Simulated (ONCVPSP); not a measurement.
## PBE ONCV dataset for molybdenum (Mo), scalar-relativistic all-electron reference.

ONCVPSP 4.0.1 input, shortened (lines: element, Z, core and valence counts, functional; n l f; lmax; l rc ep ncon nbas qcut; lloc lpopt rc5 dvloc0; l nproj debl; icmod fcfact rcfact), PBE, scalar-relativistic:

```
  Mo 42.00    7    2        4      upf
    1    0    2.00
    2    0    2.00
    2    1    6.00
    3    0    2.00
    3    1    6.00
    3    2   10.00
    4    0    2.00
    4    1    6.00
    4    2    5.00
    2
    0    1.85    0.31    4    8    3.30
    1    1.75    0.00    5    9    9.00
    2    1.75    0.00    4    8    5.10
    4    5    1.40    0.00
    0    2    2.50
    1    3    0.80
    2    2    2.30
    3    2.50    1.65
```

All-electron outer shells of the reference configuration (PBE, scalar-relativistic, ld1.x):

```csv
shell,level (eV),outermost node (bohr),outermost maximum (bohr)
4p,-45.29,0.52,1.08
4d,-10.41,0.53,1.38
```

(1) Does this generation succeed?

Results:

(1) No. ONCVPSP 4.0.1 stopped with "optimize: ERROR ps0norm > uunorm, code will stop": the continuity conditions at rc already need more norm inside rc than the all-electron wave has, so norm conservation cannot be met. It happened in the s channel.

Run time: the ONCVPSP run behind this lasted 0.66 s of wall time on one thread (processor not recorded).
